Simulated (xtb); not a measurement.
C₂H₄NO, charge -1, singlet, geometry from GFN2-xTB (a state made from the parent by changing its charge), atoms displaced at random by about 0.06 Å a coordinate; xtb 6.7.1 with GFN2-xTB.

This input is right and runs as meant.

xtb was given this input:
```
$ xtb mol.xyz --gfn 2 --chrg -1 --uhf 0 --opt --json

# file mol.xyz
8

C     -1.44940108    -0.14857370    -0.12555235
N     -0.11807296    -0.39961318    -0.77320990
C      0.79329217     0.09036172    -0.28873243
O      1.05321510     0.58761232     0.81234000
H     -2.15017400     0.33142453    -0.61298676
H     -1.91994562    -1.10262049     0.16294895
H     -1.24861328     0.26950661     1.08426239
H      1.78921496    -0.16711140    -0.88868296
```

It converges to -13.49632 Eh.

Edit:
```diff
-$ xtb mol.xyz --gfn 2 --chrg -1 --uhf 0 --opt --json
+$ xtb mol.xyz --gfn 2 --chrg -1 --uhf 0 --opt --charge=0 --json
```

Predict the outcome of the edited job.

An option is misspelt. The program ignores the option; the run is otherwise unchanged.

Edit:
```diff
-$ xtb mol.xyz --gfn 2 --chrg -1 --uhf 0 --opt --json
+$ xtb mol.xyz --gfn 2 --chrg -1 --uhf 0 --opt --cycles 2 --json
```

What does the program do after this edit?

--cycles 2 stops the optimiser early. The run doesn't converge: `*** FAILED TO CONVERGE GEOMETRY OPTIMIZATION IN 2 ITERATIONS ***`.

Edit:
```diff
-$ xtb mol.xyz --gfn 2 --chrg -1 --uhf 0 --opt --json
+$ xtb mol.xyz --gfn 3 --chrg -1 --uhf 0 --opt --json
```

Predict the outcome of the edited job.

--gfn 3 names no method. The program accepts it and gives the same energy as the correct input, -13.49632 Eh, so here the slip does no harm.
